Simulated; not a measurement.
CH$_{5}$InS$_{2}$ (`[CH3][In]([SH])[SH]`), 9 atoms. The species carries charge 0 and has multiplicity 1. Correlated methods include outer-core shells of In, which these sets cover unevenly. In: def2 effective core potential. All runs use 4 threads of a server CPU on a shared host. Correlated methods freeze the cores.

Q: Give the basis size and wall time and peak host memory of each of these runs. RHF-CCSD(T)/def2-SVP energy; RKS PBE0-D4/def2-TZVP relaxation (7 steps); RKS BLYP-D4/def2-TZVPP energy; RKS PBE0-D4/def2-TZVP frequencies; RKS PBE0-D4/def2-QZVPP energy; RKS SPW92 (LDA)/def2-TZVPP energy; RKS revPBE-D4/def2-TZVPP energy; RKS ωB97M-V/def2-SVP energy; direct RPA on PBE orbitals/def2-TZVPP energy; RKS PBE0-D4/def2-TZVPP energy; RHF-MP2/def2-QZVPP energy; RKS PBE0-D4/def2-SVP energy. (Best estimate.)

A: Computed: Other jobs shared the machine, so times are rough.

```json
{"level": "RKS SPW92 (LDA)/def2-TZVPP", "job": "energy", "functions": "235", "wall time": "1.5 s", "peak host memory (GiB)": "0.34"}
{"level": "RKS PBE0-D4/def2-SVP", "job": "energy", "functions": "101", "wall time": "2.3 s", "peak host memory (GiB)": "0.24"}
{"level": "RKS revPBE-D4/def2-TZVPP", "job": "energy", "functions": "235", "wall time": "2.8 s", "peak host memory (GiB)": "0.34"}
{"level": "RKS BLYP-D4/def2-TZVPP", "job": "energy", "functions": "235", "wall time": "2.9 s", "peak host memory (GiB)": "0.34"}
{"level": "RKS PBE0-D4/def2-TZVPP", "job": "energy", "functions": "235", "wall time": "3.8 s", "peak host memory (GiB)": "0.68"}
{"level": "RHF-CCSD(T)/def2-SVP", "job": "energy", "functions": "101", "wall time": "4.4 s", "peak host memory (GiB)": "0.46"}
{"level": "RKS ωB97M-V/def2-SVP", "job": "energy", "functions": "101", "wall time": "5.5 s", "peak host memory (GiB)": "0.36"}
{"level": "direct RPA on PBE orbitals/def2-TZVPP", "job": "energy", "functions": "235", "wall time": "5.5 s", "peak host memory (GiB)": "0.56"}
{"level": "RKS PBE0-D4/def2-QZVPP", "job": "energy", "functions": "429", "wall time": "12 s", "peak host memory (GiB)": "1.6"}
{"level": "RHF-MP2/def2-QZVPP", "job": "energy", "functions": "429", "wall time": "20 s", "peak host memory (GiB)": "2.2"}
{"level": "RKS PBE0-D4/def2-TZVP", "job": "relaxation (7 steps)", "functions": "185", "wall time": "27 s", "peak host memory (GiB)": "0.58"}
{"level": "RKS PBE0-D4/def2-TZVP", "job": "frequencies", "functions": "185", "wall time": "2.8 min", "peak host memory (GiB)": "0.59"}
```

Hardware used for the timed runs behind this: 4 threads of Intel Xeon Platinum 8375C. The machines were shared with other jobs. The program was a development build.
